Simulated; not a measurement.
Values are calculated unless marked as measured or tabulated.
Ds I, configuration [Rn] 5f14 6d8.5 7s1.5 (fractional occupations, a model configuration). Level of theory: Dirac Kohn-Sham, PBEsol, spin-unpolarised, spherical densities, finite nucleus; open shells fill j = l - 1/2 first; Fermi nuclear charge, rms radius 6.05 fm (estimated from 0.836 A^(1/3) + 0.57 fm) (a radial shooting solver on a logarithmic mesh with Libxc functionals).

Normalised radial functions P(r) = r R(r) (large component), r in bohr:

```
   r/bohr * 6p1/2, o 5f5/2, + 6d5/2 (the largest magnitude, 1.28, reaches the edge; | marks zero, & curves that meet)
 0.001596                             &*
  0.00218                             &*
 0.002979                             & *
  0.00407                             & *
  0.00556                             &  *
 0.007595                             &   *
  0.01038                             &    *
  0.01429                             &    *
  0.01952                             o+   *
  0.02667                             o+  *
  0.03644                             *o+
  0.04978                         *   | o+
    0.068                      *      |   &
   0.0929                        *    |  +    o
   0.1269                             +  *         o
   0.1734                         +   |         *    o
   0.2369                        +    |   *      o
   0.3236                   *      o  |+
   0.4421          o      *           |      +
    0.604  o                          |    *+
   0.8251      o                   +  |                      *
    1.127               o+            |                      *
     1.54            +          o     |           *
    2.104               +           o |   *
    2.874                    +        o*
    3.927                        +    &
    5.364                           + &
    7.329                             &
```

6p1/2: eigenvalue -82.406 eV, 4 radial nodes at r = 0.0371, 0.113, 0.260, 0.562 bohr, <r> = 1.05 bohr, 90 % of the charge inside 1.50 bohr. 5f5/2: eigenvalue -58.362 eV, 1 radial node at r = 0.308 bohr, <r> = 0.745 bohr, 90 % of the charge inside 1.13 bohr. 6d5/2: eigenvalue -5.216 eV, 3 radial nodes at r = 0.124, 0.317, 0.753 bohr, <r> = 2.01 bohr, 90 % of the charge inside 3.14 bohr.

Time and hardware: the calculation behind this took 0.2 s of wall time on one thread (processor not recorded).
